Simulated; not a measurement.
The numbers below are computed, except where a source is named.
Q: Ionisation ladder of fermium, from Fm24+ to Fm45+. Each ion is in the ground configuration listed by NIST, and IE = E(next ion) - E(this ion). Level of theory: scalar-relativistic Kohn-Sham, SCAN, spin-polarised, spherical densities, finite nucleus; open shells are filled with parallel spins first (spin-orbit coupling, left out, can overturn this in heavy ions); meta-GGA in the generalised Kohn-Sham scheme; Fermi nuclear charge, rms radius 5.89 fm (estimated from 0.836 A^(1/3) + 0.57 fm) (a radial shooting solver on a logarithmic mesh with Libxc functionals).

| species | configuration | IE, Delta-SCF (eV) | -e(HOMO) (eV) | HOMO |
|---|---|---|---|---|
| Fm24+ | [Xe] 4f14 5d8 | 689.37 | 673.89 | 5d down |
| Fm25+ | [Xe] 4f14 5d7 | 721.55 | 705.99 | 5d down |
| Fm26+ | [Xe] 4f14 5d6 | 753.82 | 738.27 | 5d down |
| Fm27+ | [Xe] 4f14 5d5 | 798.42 | 782.22 | 5d up |
| Fm28+ | [Xe] 4f14 5d4 | 832.23 | 815.92 | 5d up |
| Fm29+ | [Xe] 4f14 5d3 | 866.22 | 849.84 | 5d up |
| Fm30+ | [Xe] 4f14 5d2 | 900.41 | 883.96 | 5d up |
| Fm31+ | [Xe] 4f14 5d1 | 934.68 | 918.22 | 5d up |
| Fm32+ | [Xe] 4f14 | 1141.9 | 1124.8 | 5p |
| Fm33+ | [Kr] 4d10 4f14 5s2 5p5 | 1178.8 | 1161.0 | 5p down |
| Fm34+ | [Kr] 4d10 4f14 5s2 5p4 | 1215.4 | 1199.0 | 5p down |
| Fm35+ | [Kr] 4d10 4f14 5s2 5p3 | 1264.0 | 1246.5 | 5p up |
| Fm36+ | [Kr] 4d10 4f14 5s2 5p2 | 1301.7 | 1283.6 | 5p up |
| Fm37+ | [Kr] 4d10 4f14 5s2 5p1 | 1339.2 | 1322.4 | 5p up |
| Fm38+ | [Kr] 4d10 4f14 5s2 | 1561.6 | 1543.7 | 5s |
| Fm39+ | [Kr] 4d10 4f14 5s1 | ? | 1589.3 | 5s up |
| Fm40+ | [Kr] 4d10 4f14 | ? | 1883.8 | 4f |
| Fm41+ | [Kr] 4d10 4f13 | 1993.3 | 1957.1 | 4f down |
| Fm42+ | [Kr] 4d10 4f12 | 2067.9 | 2031.3 | 4f down |
| Fm43+ | [Kr] 4d10 4f11 | ? | 2106.4 | 4f down |
| Fm44+ | [Kr] 4d10 4f10 | ? | 2182.3 | 4f down |
| Fm45+ | [Kr] 4d10 4f9 | 2296.6 | 2258.9 | 4f down |

Estimate the withheld Delta-SCF values.

A: Fm39+: 1607.3 eV (NIST 1600); Fm40+: 1919.5 eV (NIST 1770); Fm43+: 2143.3 eV (NIST 2030); Fm44+: 2219.6 eV (NIST 2120).

Timing: 23 timed runs behind this took 0.22 to 0.3 s of wall time each (median 0.28 s), on one thread (processor not recorded).
